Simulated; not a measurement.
`C[BH][InH2]` + `N=C=O` → `O=C=[N][InH2]` + `BC` at 400 K and 1 bar (cleavage of the In–B bond).

Calculated with an electronic-structure code (gas phase, PBE0-D4/def2-TZVP geometries, no zero-point term in ΔE). CBS: MP2 limit from def2 TZ/QZ plus the TZ coupled-cluster correction, frozen cores. This one scheme is used for every species. def2 core potentials past Kr. For In outer-core shells are correlated without core-valence functions, which leaves a few kJ/mol of doubt a bond. Each species was taken in one conformer, which may not be the lowest.

```tsv
species	CCSD(T)/CBS energy (Eh)	H − E (kJ/mol)	S (J/(mol·K))
`C[BH][InH2]`	-256.21482	185.2	360.2
`N=C=O`	-168.51995	72.4	252.4
`O=C=[N][InH2]`	-358.93890	91.4	352.9
`BC`	-65.83255	164.9	265.6
```

H − E and S are ideal-gas, rigid-rotor, harmonic terms from PBE0-D4/def2-TZVP, for one conformer and one mirror image of each species. 1 Eh = 2625.50 kJ/mol, R = 8.31446 J/(mol·K).

Problem. By hand: ΔE, ΔH, ΔS and ΔG.

Solution. ΔE = (-358.93890) + (-65.83255) − (-256.21482) − (-168.51995) = -0.03668 Eh = -96.3 kJ/mol. Δ(H − E) = 91.4 + 164.9 − 185.2 − 72.4 = -1.3, so ΔH = -97.6 kJ/mol. ΔS = 352.9 + 265.6 − 360.2 − 252.4 = 5.9 J/(mol·K). ΔG = -97.6 − 400 × (5.9)/1000 = -100.0 kJ/mol.

Problem. By hand: the equilibrium constant, and the temperature at which ΔG would vanish if ΔH and ΔS stayed fixed.

Solution. log₁₀ K = −ΔG/(RT ln 10) = 13.1. ΔH and −TΔS have one sign here, so there is no such temperature. One of them is within its doubt of zero, so this could turn.

The number of gas molecules stays the same, so ΔS is small and ΔH decides. A doubt of 5 kJ/mol in ΔE shifts log₁₀ K by 0.7 here. Other conformers and mirror images would add mixing entropy, several J/(mol·K) or more a flexible species. These are equilibria of isolated gas molecules and say nothing of rates. Largest T1 diagnostic: 0.018 (customary marks: 0.02 for closed shells, 0.045 for open ones).

Wall-clock times of runs on species here (4 to 9 atoms): PBE0-D4/def2-TZVP relaxation (4 runs), 12 to 64 s each; PBE0-D4/def2-TZVP vibrational analysis (4 runs), 16 to 99 s each. They ran on 2 to 4 threads of Arm Neoverse V2 or Intel Xeon 6975P-C (where recorded). Some hosts were shared, so the times are rough. The program was a development build.
